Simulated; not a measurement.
An input meant for Cu(AsH3)(OMe) (CH6AsCuO) (charge 0, singlet).

```yaml
crystal:
  periodic: [false, false, false]
  atoms:
    - {symbol: D, position_ang: [0.017532, -0.473698, 0.193927]}
    - {symbol: As, position_ang: [0.047248, -0.646590, 2.402329]}
    - {symbol: H, position_ang: [1.068951, 0.131961, 3.202723]}
    - {symbol: H, position_ang: [0.268952, -1.981779, 3.081190]}
    - {symbol: H, position_ang: [-1.158550, -0.231716, 3.218945]}
    - {symbol: O, position_ang: [-0.000012, -0.429818, -1.573884]}
    - {symbol: C, position_ang: [-0.049575, 0.659430, -2.421435]}
    - {symbol: H, position_ang: [-0.969628, 1.280651, -2.309770]}
    - {symbol: H, position_ang: [-0.034711, 0.329259, -3.483770]}
    - {symbol: H, position_ang: [0.809783, 1.362290, -2.310255]}
basis:
  gaussian: {orbitals: STO-3G}
hamiltonian: {xc: {name: B2PLYP}}
scf: {omitted_lower_state_checks: [starts]}
output: {forces: true}
```

```sh
$ dft run in.yaml --threads 4 --pin off --events-out ev --progress --plain --max-ram 3916MiB
```

Shortened log:

```
Error: YAML parse error: error: line 4 column 16: `D` is not an element symbol (H … Og, case-exact)
 --> <input>:4:16
2 |   periodic: [false, false, false]
3 |   atoms:
4 |     - {symbol: D, position_ang: [0.017532, -0.473698, 0.193927]}
5 |     - {symbol: As, position_ang: [0.047248, -0.646590, 2.402329]}
6 |     - {symbol: H, position_ang: [1.068951, 0.131961, 3.202723]}
```

(1) What is wrong with this run?

Results:

(1) An element symbol is wrong. The input was rejected before any iteration.

The calculation behind this (10 atoms in its input) lasted 0.05 s of wall time on 4 threads of Arm Neoverse N1. The host was shared, and the program was a development build.
